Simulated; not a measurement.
Input:

```yaml
crystal:
  periodic: [false, false, false]
  atoms:
    - { symbol: Al, position_ang: [0.0, 0.0, 0.0] }
    - { symbol: O, position_ang: [0.0, 0.0, 2.13] }
    - { symbol: H, position_ang: [-0.9095, -0.2814, 2.4671] }
    - { symbol: O, position_ang: [1.5415, 0.0, -0.89] }
    - { symbol: H, position_ang: [1.8414, -0.9519, -1.0449] }
    - { symbol: O, position_ang: [-1.5415, 0.0, -0.89] }
    - { symbol: H, position_ang: [-2.0512, -0.8467, -0.6815] }
    - { symbol: Cl, position_ang: [0.1134, 2.3983, 0.7978] }
    - { symbol: H, position_ang: [0.0597, 1.263, 1.9417] }
basis:
  gaussian: { orbitals: def2-mTZVP }
hamiltonian:
  xc: b3lyp
  dispersion: d4
relax:
  f_tol: 0.15
  max_steps: 25
  restrain:
    - { distance: [0, 7], at: 2.23, k: 30.0 }
    - { distance: [8, 1], at: 1.01, k: 30.0 }
    - { distance: [0, 1], at: 2.98, k: 30.0 }
    - { distance: [8, 7], at: 2.57, k: 30.0 }
```

Launched with:

```bash
$ dft run input.yaml --threads 4 --pin off --max-ram 5120MiB --backend cpu --events-out ev --progress --plain --runs-dir out
```

Hardware: 4 threads of Arm Neoverse V1, with other jobs on the host.

**Question.** Roughly how long does this run take, and how much memory?

**Answer.** 18 s, with a peak of 0.32 GiB, for 8 ionic steps.
